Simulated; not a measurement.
Charge is removed step by step from the 5s1/2 level of the dysprosium ion Dy5+, starting from [Kr] 4d10 4f8 5s2 5p5. All-electron calculation, Dirac Kohn-Sham, PBE, spin-unpolarised, spherical densities, finite nucleus; open shells fill j = l - 1/2 first; Fermi nuclear charge, rms radius 5.2218 fm. Program: a radial shooting solver on a logarithmic mesh with Libxc functionals. At the starting occupation the eigenvalue is -110.61 eV. Estimate the energy to remove one whole electron from this level, the eigenvalue at the end, and how far E(n) bends from a straight line.

Answer. Delta-SCF 119.12 eV; final eigenvalue -127.71 eV; the deviation from the straight line is -2.137 eV at 0.5 electron removed, the largest on the grid computed. Slater's transition state (half an electron removed) gives 119.10 eV. Integrating minus the eigenvalue over the occupation (Janak's theorem) gives 119.12 eV. The mean slope of the eigenvalue, de/dn, is 17.1 eV per electron.

Cost: 9 timed runs behind this took 0.18 to 0.19 s of wall time each (median 0.19 s), on one thread (processor not recorded).
